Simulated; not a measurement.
Consider the substitution at a C–F bond: `O=C(F)C(F)(F)F` + CH₃OH → `COC(=O)C(F)(F)F` + H–F.

Isolated molecules relaxed with PBE0-D4/def2-TZVP; ΔE leaves out vibrations. CCSD(T)/CBS is the MP2 limit (def2-TZVPP, def2-QZVPP) plus CCSD(T) − MP2 in def2-TZVPP, frozen cores. This one scheme is used for every species. Functionals use def2-TZVPP.

```
             level  ΔE (kJ/mol)
           BLYP-D4        -51.3
        r2SCAN0-D4        -55.8
       HF/def2-SVP        -49.0
SCS-MP2/def2-QZVPP        -58.7
```

What does CCSD(T)/CBS give? (An estimate is asked.)

The program gave: -60.9 kJ/mol. The listed levels differ from it by 9.6, 5.1, 11.9, 2.2 kJ/mol.

Largest T1 diagnostic among the species: 0.014.

From PBE to PBE0 (25 % exact exchange), in def2-TZVPP and without D4, ΔE moves by −3.8 kJ/mol. Leaving LDA and LC-ωPBE aside and taking each functional with its dispersion term where it has one, the values, not all of them listed here, spread over 8.4 kJ/mol, from PBE-QIDH to B97M-V. LDA lies −12.0 kJ/mol from PBE without D4. At CCSD(T), def2-SVP lies +8.2 kJ/mol from the extrapolated value and def2-TZVPP +3.1 kJ/mol.

CCSD(T)/CBS has its own doubt, a few kJ/mol and more with outer-core shells, so smaller differences from it don't rank the levels.

Wall-clock times of runs on species here: PBE0-D4/def2-TZVP vibrational analysis (4 runs), 1.2 to 95 s each. They ran on 2 to 4 threads of AMD EPYC 7R13 or Arm Neoverse V2 (where recorded), plus one NVIDIA H100 GPU for one of the runs. Some shared hosts and GPUs; development build.
